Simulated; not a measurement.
`[SiH3]C1=C(Cl)B1` + `N[SiH](F)[SiH2]F` → `N[SiH](F)[SiH2][SiH3]` + `FC1=C(Cl)B1`  (redistribution)

Calculated with an electronic-structure code (gas phase, PBE0-D4/def2-TZVP geometries, no zero-point term in ΔE). CBS: MP2 limit from def2 TZ/QZ plus the TZ coupled-cluster correction, frozen cores. DFT in def2-TZVPP. Each species was taken in one conformer, which may not be the lowest.

`[SiH3]C1=C(Cl)B1`:

Cartesian coordinates in Å:
```
Si 0.450 0.981 -1.077
C -0.186 -0.255 0.147
C -0.020 -0.729 1.397
Cl 0.981 -0.438 2.726
B -1.078 -1.354 0.618
H -0.668 1.884 -1.450
H 1.568 1.775 -0.509
H 0.915 0.247 -2.280
H -1.963 -2.112 0.427
```

`N[SiH](F)[SiH2]F`:

Z-matrix (Å, degrees):
```
Si
F 1 1.609
Si 1 2.350 2 108.3
N 1 1.697 2 114.7 3 118.0
H 1 1.484 2 105.1 3 -123.3
F 3 1.612 1 106.9 2 94.0
H 3 1.487 1 111.4 2 -148.8
H 3 1.485 1 114.0 2 -24.9
H 4 1.007 1 122.9 2 77.3
H 4 1.007 1 121.7 2 -80.9
```

`N[SiH](F)[SiH2][SiH3]`:

Cartesian coordinates in Å:
```
N 0.826 -0.204 2.033
Si -0.630 -0.702 1.309
F -1.145 -2.148 1.795
Si -0.307 -0.771 -1.007
Si 0.179 1.382 -1.776
H 0.853 0.163 2.970
H 1.717 -0.580 1.754
H -1.677 0.256 1.743
H -1.518 -1.306 -1.690
H 0.840 -1.673 -1.318
H 1.469 1.840 -1.195
H 0.285 1.416 -3.260
H -0.892 2.327 -1.357
```

`FC1=C(Cl)B1`:

Cartesian coordinates in Å:
```
F -0.733 -0.138 1.942
C -0.154 -0.037 0.775
C -0.455 -0.049 -0.527
Cl -1.736 -0.194 -1.610
B 0.971 0.131 -0.150
H 2.107 0.287 -0.430
```

| species | ωB97M-V energy (Eh) |
| --- | --- |
| `[SiH3]C1=C(Cl)B1` | -853.06879 |
| `N[SiH](F)[SiH2]F` | -836.60720 |
| `N[SiH](F)[SiH2][SiH3]` | -1027.94861 |
| `FC1=C(Cl)B1` | -661.64581 |

Task: Work out ΔE.

Result: ΔE = (-1027.94861) + (-661.64581) − (-853.06879) − (-836.60720) = 0.08157 Eh = +214.2 kJ/mol. CCSD(T)/CBS gives +221.5 kJ/mol.

Largest T1 diagnostic among the species: 0.013.

From PBE to PBE0 (25 % exact exchange), in def2-TZVPP and without D4, ΔE moves by +11.7 kJ/mol. In def2-TZVPP, CCSD(T) changes the Hartree–Fock value by −24.2 kJ/mol (the triples alone add −4.6 kJ/mol) and MP2 changes it by −7.2 kJ/mol.

Wall times of runs on species here (6 to 13 atoms): PBE0-D4/def2-TZVPP single point (4 runs), 2.7 to 11 s each on 2 to 4 threads; wB97M-V/def2-TZVPP single point (4 runs), 9.5 to 32 s each on 2 to 4 threads; B97M-V/def2-TZVPP single point (2 runs), 8.5 to 22 s each on 2 threads; PBE0-D4/def2-TZVP relaxation (4 runs), 24 s to 4.7 min each on 2 to 4 threads; CCSD(T)/def2-TZVPP single point (4 runs), 55 s to 3.4 min each on 2 to 4 threads; PBE0-D4/def2-TZVP vibrational analysis (2 runs), 90 s to 7.6 min each on 2 threads. They ran on various Arm Neoverse and Intel Xeon processors. The hosts were shared, so the times are rough. The program was a development build.
